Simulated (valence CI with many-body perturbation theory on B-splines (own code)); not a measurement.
## Cf³⁴⁺: calculated level list

Computed by valence CI with perturbative core correlation (CI+MBPT): four valence electrons over a frozen Dirac-Fock core [Kr] 4d10 4f14, a basis of 11 s, 11 p, 10 d, 8 f, 5 g, 2 h functions for each j, with the one-electron correlation potential Σ1, the two-electron term Σ2, the three-electron term Σ3, Breit, model QED; selected CI, second order for the rest, scaled by the run's own slope (own B-spline code, finite nucleus).

The last digits are not significant, and no measured levels were compared; by estimate large intervals hold to a few tenths of a per cent, small ones and those within an open d or f shell to about a per cent. The list stops below the first excitations out of the core.

Levels 1 to 7 of 7, with energies above the lowest level, (5s^2 5p1/2^2) J=0. "Leading %" is the weight of the configuration and term that name the level; weights of strongly mixed levels are sums over their largest components and can fall short. In the jj column 3d3/2^4 stands for four electrons in 3d with j = 3/2. Lifetimes count E1, E2, E3, M1 and M2 decay at the calculated energies, and are blank where another channel may lead or the interval is too uncertain; long ones can be off by a factor of two.

| No. | Configuration | Term | J | E (eV) | Leading % | g | Second component | Lifetime | Leading jj |
| --- | --- | --- | --- | --- | --- | --- | --- | --- | --- |
| 1 | 5s²5p² | ³P | 0 | 0.00 | 69 |  | 31 % 5s²5p² ¹S |  | 5s^2 5p1/2^2 (100 %) |
| 2 | 5s²5p² | ³P | 1 | 104.58 | 100 | 1.498 |  | 145 ns | 5s^2 5p1/2 5p3/2 (100 %) |
| 3 | 5s²5p² | ¹D | 2 | 107.48 | 64 | 1.173 | 35 % 5s²5p² ³P | 909 ns | 5s^2 5p1/2 5p3/2 (100 %) |
| 4 | 5s5p³ | ³P° | 2 | 183.87 | 47 | 1.539 | 28 % 5s5p³ ⁵S° | 38.6 ps | 5s 5p1/2^2 5p3/2 (98 %) |
| 5 | 5s5p³ | ³D° | 1 | 193.49 | 33 | 1.106 | 28 % 5s5p³ ¹P° | 1.61 ps | 5s 5p1/2^2 5p3/2 (96 %) |
| 6 | 5s²5p² | ³P | 2 | 214.39 | 64 | 1.322 | 35 % 5s²5p² ¹D | 49.3 ns | 5s^2 5p3/2^2 (99 %) |
| 7 | 5s²5p² | ¹S | 0 | 220.72 | 68 |  | 31 % 5s²5p² ³P | 44.5 ns | 5s^2 5p3/2^2 (99 %) |

The ionisation energy to 5s²5p ²P°1/2 of the next ion comes out as 1260.6 eV (NIST: 1250 ± 60 eV (theoretical)). All 7 levels together are meant to be complete up to 226.48 eV.

Cost: the run behind this took 75 s of wall time on one thread of Arm Neoverse V2. The host was shared with other jobs.
